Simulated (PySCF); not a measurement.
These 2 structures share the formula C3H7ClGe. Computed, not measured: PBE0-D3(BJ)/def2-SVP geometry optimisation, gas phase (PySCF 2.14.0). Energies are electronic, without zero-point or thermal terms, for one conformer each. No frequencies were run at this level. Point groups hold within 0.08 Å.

Question: Rank from lowest to highest electronic energy at this level (kJ/mol).
A. `[CH2:1]=[CH:2][C@H:3]([Cl:4])[GeH3:5]` with C1–C2–C3–Cl4 -129°
B. `[Cl:1][GeH:2]1[CH2:3][CH2:4][CH2:5]1` with Cl1–Ge2–C3–C4 130°, Ge2–C3–C4–C5 -21°, C3–C4–C5–Ge2 21°, Cl1–Ge2–C5–C4 -130°

Answer: B (0.0), A (176.4).

As drawn, the lower has a four-membered ring, which the higher lacks; the higher has a C=C bond outside aromatic rings, which the lower lacks.

| SMILES | E (Eh) | E rel (kJ/mol) | dipole (D) | point group | A, B, C (MHz) |
| --- | --- | --- | --- | --- | --- |
| [Cl][GeH]1[CH2]C[CH2]1 | -2654.72204 | 0.0 | 2.30 | Cs | 5953, 1661, 1594 |
| C=C[C@H](Cl)[GeH3] | -2654.65483 | 176.4 | 1.65 | C1 | 2643, 1751, 1114 |

How do the relative energies change in single points at B3LYP/pcSseg-1 (no added dispersion term) on the same geometries?

```json
{"SMILES": "[Cl][GeH]1[CH2]C[CH2]1", "PBE0-D3(BJ)/def2-SVP (kJ/mol)": "0.0", "B3LYP/pcSseg-1 (kJ/mol)": "0.0", "shift": "0.0"}
{"SMILES": "C=C[C@H](Cl)[GeH3]", "PBE0-D3(BJ)/def2-SVP (kJ/mol)": "176.4", "B3LYP/pcSseg-1 (kJ/mol)": "142.6", "shift": "-33.8"}
```

Each column counts from its own lowest isomer. The order is unchanged; the largest shift is 33.8 kJ/mol.

Wall times with 12 atoms in the input: B3LYP/pcSseg-1 NMR shielding (2 runs), 7.6 to 15 s each; PBE0-D3(BJ)/def2-SVP geometry optimisation (2 runs), 21 to 64 s each. They ran on one thread of AMD EPYC 9R45 or Arm Neoverse V1. Each time covers all that its run computed. The hosts were shared with other jobs.
